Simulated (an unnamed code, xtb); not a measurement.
Breaking the O4–H5 bond in GaH3O (SMILES [OH][GaH2]) (multiplicity 1 held, fragments rigid). Energies count from the point at 0.962 Å.
Geometry at that point (charge 0, multiplicity 1):
| atom | x (Å) | y (Å) | z (Å) |
|---|---|---|---|
| Ga | -0.2252 | -0.2844 | 0.0258 |
| H | 0.0603 | -1.2972 | 1.1723 |
| H | -1.3595 | -0.3087 | -1.0529 |
| O | 0.9382 | 1.0873 | -0.0240 |
| H | 0.7756 | 1.7230 | -0.7275 |

Restricted levels (R-, RO-) in cc, def2 and unpolarised 6-31G sets keep to the state of the molecule at rest. Unrestricted levels (U-) break spin symmetry where that is lower. Curves can end on different states.

Frozen-core correlation. Filled d and f shells under p-block atoms count as core.

Programs: unnamed code (Gaussian basis) for Hartree–Fock, density functionals and correlated methods; xtb for the GFN methods. Values without a source in brackets are computed. The GFN methods have no spin term and hold the electronic entropy of 300 K.

Task: One of these levels gives 4.532 eV for the energy at R = 3.079 Å. Which one is it?
(A) GFN2-xTB
(B) R-CCSD(T)/cc-pVDZ
(C) U-MP2/cc-pVDZ
(D) U-HF/cc-pVDZ

Result: B, R-CCSD(T)/cc-pVDZ. The others give 5.771 (GFN2-xTB), 3.622 (U-HF/cc-pVDZ), 5.124 (U-MP2/cc-pVDZ). At this stretch restricted CCSD(T) has broken down (largest doubles amplitude 0.75) and falls below U-CCSD(T)/cc-pVDZ, so its 4.532 eV reflects a failure of the method and is not the bond's true energy.

Doubts at one or more of the structures used: a spin-contaminated determinant (U-HF/cc-pVDZ, U-MP2/cc-pVDZ); other coupled-cluster roots lie near (R-CCSD(T)/cc-pVDZ); a restricted determinant that unrestricted orbitals would lower (R-CCSD(T)/cc-pVDZ).

The unnamed code is a program for electronic structure.
